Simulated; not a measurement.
Reaction (ligand exchange at the Si–S bond): `C#C[SiH2]S[SiH3]` + `CC(C)S` → `CC(C)S[SiH3]` + `C#C[SiH2]S`

Program: an electronic-structure code. Geometries: PBE0-D4/def2-TZVP. ΔE: electronic, gas phase. CBS: MP2 limit from def2 TZ/QZ plus the TZ coupled-cluster correction, frozen cores. Functionals use def2-TZVPP. One conformer a species, not always the lowest.

`C#C[SiH2]S[SiH3]`:

```xyz
11

C     2.048   -0.730   -1.265
C     0.846   -0.630   -1.243
Si   -0.965   -0.452   -1.155
S    -1.650   -0.672    0.851
Si   -0.325    0.741    1.767
H     3.110   -0.821   -1.288
H    -1.320    0.883   -1.692
H    -1.619   -1.522   -1.942
H     0.994    0.131    2.063
H    -0.978    1.160    3.031
H    -0.140    1.913    0.873
```

`CC(C)S`:

Z-matrix (Å, degrees):
```
C
C 1 1.518
H 1 1.090 2 111.4
H 1 1.094 2 110.6 3 120.1
H 1 1.094 2 110.4 3 -120.8
C 2 1.518 1 112.3 3 178.7
S 2 1.822 1 111.9 3 -54.5
H 2 1.095 1 109.0 3 57.8
H 6 1.094 2 110.6 1 61.2
H 6 1.095 2 110.4 1 -57.9
H 6 1.090 2 111.4 1 -178.7
H 7 1.344 2 96.4 1 -63.5
```

`CC(C)S[SiH3]`:

Cartesian coordinates in Å:
```
C 1.300 0.042 -0.658
C 0.321 0.180 0.491
C 0.980 -0.080 1.833
S -1.088 -0.994 0.341
Si -2.175 -0.128 -1.264
H 1.713 -0.969 -0.690
H 2.127 0.747 -0.533
H 0.830 0.243 -1.623
H -0.110 1.186 0.494
H 1.814 0.611 1.978
H 0.275 0.050 2.656
H 1.374 -1.099 1.879
H -3.460 -0.866 -1.331
H -1.481 -0.239 -2.575
H -2.420 1.316 -1.000
```

`C#C[SiH2]S`:

Cartesian coordinates in Å:
```
C -1.687 1.387 0.894
C -0.785 0.648 0.587
Si 0.573 -0.466 0.118
S 0.583 -0.500 -2.017
H -2.484 2.041 1.166
H 0.325 -1.816 0.680
H 1.852 0.057 0.657
H 1.623 -1.350 -2.086
```

```json
{"level": "PBE-D4", "ΔE (kcal/mol)": "2.2"}
{"level": "r2SCAN-D4", "ΔE (kcal/mol)": "2.3"}
{"level": "MP2/def2-TZVPP", "ΔE (kcal/mol)": "2.7"}
{"level": "CCSD/CBS(def2)", "ΔE (kcal/mol)": "2.4"}
```

Task: What does CCSD(T)/CBS give? (Best estimate.)

Result: the program gave: +2.4 kcal/mol. The listed levels differ from it by -0.2, -0.1, 0.3, 0.0 kcal/mol.

Largest T1 diagnostic among the species: 0.012.

CCSD(T)/CBS has its own doubt, a few kJ/mol and more with outer-core shells, so smaller differences from it don't rank the levels.

Wall times of runs on species here (8 to 15 atoms): PBE-D4/def2-TZVPP single point (4 runs), 1.6 to 3.1 s each on 2 to 4 threads, plus one NVIDIA H100 GPU for one of the runs; r2SCAN-D4/def2-TZVPP single point (4 runs), 2.6 to 6.5 s each on 2 to 4 threads, plus one NVIDIA H100 GPU for one of the runs; PBE0-D4/def2-TZVP relaxation (4 runs), 10 to 37 s each on 2 to 4 threads, plus one NVIDIA H100 GPU for one of the runs; PBE0-D4/def2-TZVP vibrational analysis (2 runs), 93 s to 2 min each on 2 to 4 threads. They ran on various AMD EPYC and Arm Neoverse processors (where recorded). Some hosts and some GPUs were shared, so the times are rough. The program was a development build.
